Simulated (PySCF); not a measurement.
**Adding and removing an electron: BeAt**

r²SCAN; basis Be def2-SVPD, At def2-SVPD with ECP60; scalar-relativistic core potentials; PySCF 2.14. Neutral (UKS): doublet (σ ↑), Re = 2.309 Å, ωe = 547 cm⁻¹, De = 2.73 eV, HOMO -5.44 eV, LUMO -2.72 eV.

BeAt⁺ (UKS): singlet (closed shell), Re = 2.189 Å, ωe = 675 cm⁻¹. The energies at the minima are -277.31092 hartree for BeAt and -277.00730 for BeAt⁺.

Q: Work out the adiabatic ionisation energy, without and with harmonic zero-point energies (1 hartree = 27.2114 eV, 1 eV = 8065.5 cm⁻¹), and the change of the bond length.

A: At r²SCAN: 0.30362 hartree = 8.262 eV between the minima; the zero-point term (675.0 − 547.0)/2 cm⁻¹ = +0.008 eV makes it 8.270 eV. Re changes by -12.0 pm against the neutral. The electron leaves a σ orbital, and the shorter bond of the ion fits an antibonding orbital, or a change in how ionic the bond is.

BeAt⁻ (UKS): singlet (closed shell), Re = 2.673 Å, ωe = 267 cm⁻¹. The energies at the minima are -277.31092 hartree for BeAt and -277.35647 for BeAt⁻.

Q: Work out the adiabatic electron affinity, without and with harmonic zero-point energies (1 hartree = 27.2114 eV, 1 eV = 8065.5 cm⁻¹), and the change of the bond length.

A: At r²SCAN: 0.04555 hartree = 1.239 eV between the minima; the zero-point term (547.0 − 267.0)/2 cm⁻¹ = +0.017 eV makes it 1.257 eV. Re changes by +36.4 pm against the neutral. The electron enters a σ orbital, and the ion is left as a loose complex of an ion and an atom.

These are scalar-relativistic numbers at best; spin–orbit coupling would shift them, the dissociation energy most. The highest Kohn–Sham level is positive in this anion. Much of that is self-interaction error, but it also means that the finite basis helps to hold the extra electron. States were picked by a PBE0 search and need not be the measured ground states.
